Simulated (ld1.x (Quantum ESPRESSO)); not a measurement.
## PBE RRKJ dataset for Pr (Z = 59), scalar-relativistic all-electron reference.

Input for ld1.x (Quantum ESPRESSO) 7.5:

```
&input
   title='Pr', zed=59., rel=1, dft='PBE', iswitch=3,
   config='[Xe] 4f3 5d0 6s2 6p0',
   nld=4, rlderiv=3.15, eminld=-10.0, emaxld=5.0, deld=0.04
 /
 &inputp
   pseudotype=2, tm=.false., rho0=0.001, lloc=-2, rcloc=1.15,
   nlcc=.true., new_core_ps=.true., rcore=0.55,
   file_pseudopw='Pr.UPF', file_wfcaegen='ae.wfc', file_wfcncgen='nc.wfc', file_beta='beta', file_chi='chi'
 /
4
5S  1  0   2.00   0.00  2.00  2.00  0.0
5P  2  1   6.00   0.00  2.90  2.90  0.0
4D  3  2  10.00   0.00  0.65  0.65  0.0
4F  4  3   3.00   0.00  1.60  1.60  0.0
 &test
   configts(1)='4d10 4f3 5s2 5p6 5d0 6s2 6p0'
 /
```

Command:

```bash
ld1.x < Pr.in > Pr.out
```

Resulting log (shortened: banner, matrices, multipoles, cross overlaps and the repeated all-electron block are left out):

```
[... start of the log left out ...]

      Wfc   4D  rcut= 0.652  Estimated cut-off energy=      540.96 Ry
      This function has    0 nodes for 0 < r <    0.652

      Wfc   4F  rcut= 1.604  Estimated cut-off energy=      115.15 Ry
      This function has    0 nodes for 0 < r <    1.604

       Warning: n=2, l=0 expected 1 nodes, found 2
       Setting wfc to zero for this iteration
       (This warning will only be printed once per wavefunction)

     ------------------- End of pseudopotential generation -------------------

     Computing logarithmic derivative in   3.13062

       Warning: n=3, l=2 expected 0 nodes, found 1
       Setting wfc to zero for this iteration
       (This warning will only be printed once per wavefunction)

       Warning: n=1, l=0 expected 0 nodes, found 1
       Setting wfc to zero for this iteration
       (This warning will only be printed once per wavefunction)

       Warning: n=2, l=1 expected 0 nodes, found 1
       Setting wfc to zero for this iteration
       (This warning will only be printed once per wavefunction)

     [... 2 repeated lines left out ...]
       (This warning will only be printed once per wavefunction)

 %%%%%%%%%%%%%%%%%%%%%%%%%%%%%%%%%%%%%%%%%%%%%%%%%%%%%%%%%%%%%%%%%%%%%%%%%%%%%%
     Error in routine run_pseudo (1):
     Errors in PS-KS equation
 %%%%%%%%%%%%%%%%%%%%%%%%%%%%%%%%%%%%%%%%%%%%%%%%%%%%%%%%%%%%%%%%%%%%%%%%%%%%%%

     stopping ...
```

The run stopped because the pseudo-atom solver did not find the valence states with the expected number of nodes, which is the usual sign of a ghost state.

The run took about 0.79 s on one core of a shared server CPU.
